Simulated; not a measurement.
A nudged elastic band was laid between two geometries of CH3BClFO (8 atoms, charge 0, multiplicity 1).

Level of theory: RKS B3LYP-D4/def2-SVP.

- movable images: 7
- climbing image: yes
- spring: 5.0 eV/Å²
- optimiser: quadratic models (default)
- start path: through a guess of the saddle point
- force threshold: 0.05 eV/Å
- iteration limit: 37
- end points: relaxed

Image 0:

```xyz
8
Properties=species:S:1:pos:R:3
O -0.041 0.327 1.420
C 0.446 0.091 0.153
F 1.313 -1.017 0.144
B -0.774 -0.342 -0.770
Cl -1.049 0.452 -2.303
H 0.649 0.729 1.966
H 1.047 0.938 -0.230
H -1.499 -1.235 -0.435
```

Image 8:

```xyz
8
Properties=species:S:1:pos:R:3
O 0.488 0.921 1.152
C 0.678 0.032 0.132
F 0.839 -1.294 0.629
B -0.540 -0.233 -0.856
Cl -2.162 0.067 -0.258
H -0.431 0.853 1.458
H 1.629 0.294 -0.360
H -0.408 -0.696 -1.953
```

Q: Which bonds break or form, and what moves?

A: No bond is made or broken. The dihedral H7–C2–B4–Cl5 goes from 3 to -153°.

Q: Give the energies along the band, and the barrier.

A: The run converged. The highest image is number 5 of 0 to 8, 4.4 kcal/mol above the first end and 5.7 kcal/mol above the last; the last end lies 1.3 kcal/mol below the first. A vibrational analysis at the climbing image gives one clearly imaginary mode, 120i cm⁻¹: a first-order saddle point.

```csv
image,path coordinate (Å),energy (kcal/mol),dihedral H7–C2–B4–Cl5 (°)
0,0.00,0.0,3
1,0.53,0.1,-16
2,1.06,0.5,-35
3,1.60,2.3,-40
4,2.13,3.8,-49
5,2.66,4.4,-69
6,3.39,2.0,-91
7,4.11,-0.3,-122
8,4.84,-1.3,-153
```

Q: What is the geometry of the highest image?

A: 
```xyz
8
Properties=species:S:1:pos:R:3
O 0.237 0.446 1.421
C 0.627 -0.136 0.203
F 1.211 -1.336 0.524
B -0.620 -0.369 -0.756
Cl -1.619 1.026 -1.129
H -0.252 1.258 1.229
H 1.411 0.479 -0.300
H -0.904 -1.425 -1.248
```

Q: What are the harmonic wavenumbers there?

A: 120i, 177, 185, 304, 355, 532, 778, 847, 926, 1039, 1101, 1129, 1253, 1348, 1402, 2679, 2905, 3806 cm⁻¹.

The run took 5.4 min on 1 thread of Arm Neoverse V2 (shared host), peak memory 0.27 GiB.
